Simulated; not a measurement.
`CCB(O)O` + `C[CH](N)[SbH2]` → `O[B](O)[SbH2]` + `CCC(C)N`  (formal exchange of groups at a B–C bond)

Isolated molecules relaxed with PBE0-D4/def2-TZVP; ΔE leaves out vibrations. CBS: MP2 limit from def2 TZ/QZ plus the TZ coupled-cluster correction, frozen cores. DFT in def2-TZVPP. def2 core potentials past Kr. For Sb outer-core shells are correlated without core-valence functions, which leaves a few kJ/mol of doubt a bond. Each species was taken in one conformer, which may not be the lowest.

`CCB(O)O`:

Z-matrix (Å, degrees):
```
C
C 1 1.524
H 1 1.095 2 111.7
H 1 1.092 2 112.1 3 119.7
H 1 1.095 2 111.7 3 -120.6
B 2 1.575 1 115.9 3 60.3
H 2 1.096 1 110.2 3 -62.3
H 2 1.096 1 110.3 3 -177.1
O 6 1.363 2 118.8 1 179.6
O 6 1.370 2 123.8 1 -0.4
H 9 0.962 6 111.9 2 180.0
H 10 0.959 6 113.0 2 0.0
```

`C[CH](N)[SbH2]`:

```xyz
12

C     1.150   -0.231   -0.475
C    -0.267   -0.541   -0.047
N    -0.293   -0.951    1.340
Sb   -1.659    1.143   -0.445
H     1.200    0.015   -1.536
H     1.794   -1.095   -0.280
H     1.551    0.621    0.082
H    -0.657   -1.368   -0.647
H    -1.220   -1.216    1.649
H     0.039   -0.214    1.950
H    -1.005    1.593   -1.963
H    -0.632    2.243    0.372
```

`O[B](O)[SbH2]`:

Z-matrix (Å, degrees):
```
B
O 1 1.360
Sb 1 2.260 2 117.5
O 1 1.360 2 125.0 3 175.8
H 2 0.963 1 115.8 3 -176.5
H 3 1.705 1 92.9 2 -45.7
H 3 1.705 1 92.9 2 -138.1
H 4 0.963 1 115.8 2 0.6
```

`CCC(C)N`:

```xyz
16

C     1.233    1.340   -0.789
C     0.340    0.795    0.311
C    -0.079   -0.663    0.109
C    -0.894   -1.159    1.288
N    -0.826   -0.922   -1.116
H     0.726    1.347   -1.757
H     1.539    2.368   -0.580
H     2.142    0.740   -0.893
H    -0.566    1.409    0.395
H     0.857    0.879    1.273
H     0.836   -1.267    0.046
H    -1.824   -0.588    1.378
H    -0.344   -1.046    2.225
H    -1.157   -2.210    1.158
H    -1.686   -0.385   -1.118
H    -0.297   -0.637   -1.931
```

Problem. Is it downhill or uphill in electronic energy at CCSD(T)/CBS, and by how much? (Estimate.)

Solution. The program gave: Uphill: ΔE = +12.1 kJ/mol.

Problem. What do these levels give: PBE-D4, r2SCAN-D4, PBE0-D4, ωB97X-V, ωB97M-V, B2PLYP, PBE0, HF/def2-TZVPP, CCSD(T)/def2-TZVPP, HF/def2-QZVPP, SCS-MP2/def2-QZVPP, MP2/CBS(def2)? (An estimate is asked.)

Solution. Computed: PBE-D4 14.8, r2SCAN-D4 15.9, PBE0-D4 11.4, ωB97X-V 8.3, ωB97M-V 10.6, B2PLYP 13.2, PBE0 10.7, HF/def2-TZVPP 5.3, CCSD(T)/def2-TZVPP 11.0, HF/def2-QZVPP 5.5, SCS-MP2/def2-QZVPP 13.1, MP2/CBS(def2) 13.8 kJ/mol.

Largest T1 diagnostic among the species: 0.014.

From PBE to PBE0 (25 % exact exchange), in def2-TZVPP and without D4, ΔE moves by −3.3 kJ/mol. In def2-TZVPP, CCSD(T) changes the Hartree–Fock value by +5.7 kJ/mol (the triples alone add +1.1 kJ/mol) and MP2 changes it by +7.4 kJ/mol.

Wall-clock times of runs on species here (8 to 16 atoms): PBE-D4/def2-TZVPP single point (4 runs), 2.7 to 4.8 s each; r2SCAN-D4/def2-TZVPP single point (4 runs), 5.5 to 7 s each; B97M-V/def2-TZVPP single point (3 runs), 10 to 11 s each; wB97M-V/def2-TZVPP single point (4 runs), 12 to 15 s each; PBE0-D4/def2-TZVP relaxation (4 runs), 25 to 47 s each; PBE0-D4/def2-TZVP vibrational analysis (3 runs), 2.2 to 4.5 min each. They ran on 2 to 4 threads of various Arm Neoverse and Intel Xeon processors. The hosts were shared, and the program was a development build.
